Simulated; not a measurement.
Method: frozen-core SC-NEVPT2@CASSCF(2e,2o)/aug-cc-pVTZ // B3LYP-D3(BJ)/def2-TZVPD.

Input:
```yaml
crystal:
  periodic: [false, false, false]
  atoms:
    - { symbol: F, position_ang: [1.327247, -0.319278, 0.0] }
    - { symbol: Al, position_ang: [-0.044238, 0.755742, 0.0] }
    - { symbol: H, position_ang: [-1.283009, -0.436464, 0.0] }
basis:
  gaussian: { orbitals: aug-cc-pVTZ }
correlation:
  method: sc_nevpt2
  active_space: { window: { electrons: 2, orbitals: 2 } }
total_charge: -1
```

Output:

```
WARN dft: RAYON_NUM_THREADS=2 ignored (pool sized by the plan → 2); use --threads N
Functional definition: HF
716 factors; integrals over basis functions are off by at most 1.5e-3 eV
mean field evaluation 1: about -9305.9969 eV, gradient 2.4e1 eV
mean field evaluation 2: about -9306.0003 eV, gradient 2.4e1 eV
mean field evaluation 4: about -9307.2162 eV, gradient 1.7e0 eV
mean field evaluation 8: about -9307.2459 eV, gradient 1.5e-3 eV
mean field -9307.24584987 eV, -342.0349763048 hartree, gradient 1.9e-6 eV, S^2 0.000000; 0 other end points of the search recorded, 0 dependent functions left out; unrestricted orbitals would lower it
reference -9307.24584987 eV, -342.0349763048 hartree; 12, 12 occupied and 107, 107 virtual orbitals, 716 factors
state -9307.75561958 eV, -342.0537099963 hartree
state -9307.75561958 eV, -342.0537099963 hartree; corrected -9316.88949774 eV, -342.3893738274 hartree
Total energy: -9316.88949774 eV, -342.3893738274 hartree
```
